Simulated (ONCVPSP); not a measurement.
## astatine: variants of one ONCV potential

Base potential:

* Element: At (Z = 85)
* Generator: ONCVPSP 4.0.1
* Type: optimised norm-conserving Vanderbilt (ONCV)
* Functional: PBEsol
* Relativity: scalar-relativistic
* Frozen core: [Kr] 4d10 4f14
* Valence charge: 25
* Reference configuration: 5s2 5p6 5d10 6s2 6p5
* Partial waves: 5s+6s: rc 1.40 bohr, ncon 4, nbas 7, qcut 7.9 1/bohr, 2 projectors; 5p+6p: rc 1.55 bohr, ncon 4, nbas 8, qcut 8.5 1/bohr, 3 projectors, debl 2.7 Ha; 5d: rc 1.80 bohr, ncon 4, nbas 9, qcut 7.3 1/bohr, 1 projector
* Local potential: polynomial inside 1.05 bohr (lpopt 5, dvloc0 4 Ha)
* Core correction: Teter function, fcfact 2.75, rcfact 1.4

All-electron outer shells of the reference configuration (PBEsol, scalar-relativistic, ld1.x):

| shell | level (eV) | outermost node (bohr) | outermost maximum (bohr) |
| --- | --- | --- | --- |
| 4d | -488.49 | 0.18 | 0.37 |
| 4f | -194.53 | – | 0.33 |
| 5s | -186.52 | 0.43 | 0.74 |
| 5p | -116.78 | 0.46 | 0.81 |
| 5d | -39.60 | 0.49 | 0.97 |
| 6s | -19.43 | 0.93 | 1.70 |
| 6p | -6.69 | 1.07 | 2.16 |

Cutoffs, loose and tight: the cutoffs (Ha) at which the residual kinetic energy of the hardest occupied pseudo-wave falls to 1 and 0.1 mHa per electron. They do not see the model core or the augmentation charge, which bear on the density cutoff. Test errors are all-electron minus pseudo excitation energies from the reference, over the configurations 5s2 5p6 5d10 6s2 6p4; 5s2 5p6 5d10 6s2 6p3; 5s2 5p6 5d10 6s2 6p2; 5s2 5p6 5d10 6s1 6p5. A dash means not determined; rows that change the core or the reference have their own tests.

```
    change    outcome  cutoff, loose  cutoff, tight  bound ghosts  GHOST(+) flags above zero  largest test error (meV)
      base  generated          29 Ha          64 Ha          none                          s                       -31
d: rc 1.66  generated          29 Ha          64 Ha          none                          s                       -31
d: rc 1.96  generated          29 Ha          64 Ha          none                          s                       -31
 d: rc 2.1  generated          29 Ha          64 Ha          none                          s                       -31
d: rc 2.36  generated          29 Ha          64 Ha          none                       s, d                       -31
d: rc 2.58  generated          29 Ha          64 Ha          none                          s                       -32
```

(1) What comes out with this change to the base: d: rc 1.24?

(2) What comes out with this change to the base: d: rc 1.48?

Answers

(1) outcome: generated; cutoff, loose: 30 Ha; cutoff, tight: 82 Ha; bound ghosts: none; GHOST(+) flags above zero: s; largest test error (meV): -30.

(2) outcome: generated; cutoff, loose: 29 Ha; cutoff, tight: 108 Ha; bound ghosts: none; GHOST(+) flags above zero: s; largest test error (meV): -30.

Reading the sweep of the d radius (base included, trends over the rows without a ghost): The loose cutoff stays near 29 Ha. The median size of the test errors (rows with all tests solved) rises from 12.6 meV at 1.24 to 15.8 meV at 2.58 bohr. More of the atom is replaced by a form fitted at one configuration, so other configurations suffer as the radius grows.

Time and hardware: 8 timed runs behind this took 4.8 to 5.2 s of wall time each (median 5 s), on one thread (processor not recorded).
